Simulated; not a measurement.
Geometry optimisation, RKS B3LYP/6-31G*.

input.yaml

```yaml
crystal:
  periodic: [false, false, false]
  atoms:
    - { symbol: B, position_ang: [-0.005773, -0.109139, -0.019215] }
    - { symbol: H, position_ang: [-0.06963, -0.362017, 1.148416] }
    - { symbol: C, position_ang: [1.402814, -0.133248, -0.72165] }
    - { symbol: H, position_ang: [1.588601, -1.182103, -1.011982] }
    - { symbol: H, position_ang: [1.449683, 0.447262, -1.651605] }
    - { symbol: H, position_ang: [2.242399, 0.150634, -0.077176] }
    - { symbol: C, position_ang: [-1.352817, -0.047244, -0.827215] }
    - { symbol: H, position_ang: [-1.653093, -1.094428, -1.00396] }
    - { symbol: H, position_ang: [-2.190627, 0.400384, -0.281634] }
    - { symbol: H, position_ang: [-1.276277, 0.420542, -1.815158] }
    - { symbol: "N", position_ang: [0.020241, 2.374842, 1.164196] }
    - { symbol: H, position_ang: [0.970686, 2.347555, 0.802134] }
    - { symbol: H, position_ang: [-0.611426, 2.49798, 0.376156] }
    - { symbol: H, position_ang: [-0.176081, 1.451581, 1.594495] }
basis:
  gaussian: { orbitals: "6-31G*" }
hamiltonian:
  xc: b3lyp
relax:
  f_tol: 0.03
  max_steps: 50
output:
  orbitals: {}
```

Run as:

```bash
$ dft run input.yaml --threads 2 --pin off --max-ram 3072MiB --backend cpu --events-out ev --progress --plain --runs-dir out
```

Question: Where does it end, and by what steps?

Answer: The forces met the threshold. After 8 steps the energy has fallen by 0.069 eV; H14 moved furthest, 0.36 Å.

```
step  energy less start (eV)  largest force component (eV/Å)  accepted
   0                  0.0000                           0.889       yes
   1                 -0.0560                           0.396       yes
   2                  0.0761                           1.959        no
   3                 -0.0650                           0.287       yes
   4                 -0.0671                           0.203       yes
   5                 -0.0682                           0.120       yes
   6                 -0.0682                           0.052        no
   7                 -0.0688                           0.031       yes
   8                 -0.0689                           0.012       yes
```

```xyz
14
Properties=species:S:1:pos:R:3
B -0.008 -0.233 -0.039
H -0.070 -0.615 1.101
C 1.408 -0.162 -0.722
H 1.645 -1.193 -1.039
H 1.454 0.457 -1.626
H 2.220 0.125 -0.044
C -1.355 -0.066 -0.835
H -1.672 -1.084 -1.124
H -2.181 0.328 -0.230
H -1.279 0.514 -1.763
N 0.044 2.520 1.127
H 0.949 2.317 0.709
H -0.651 2.487 0.384
H -0.167 1.766 1.777
```

Whether the end is a true minimum wasn't checked by a vibrational analysis.

The run took 17 s on 2 threads of Arm Neoverse V2 (shared host), peak memory 0.16 GiB.
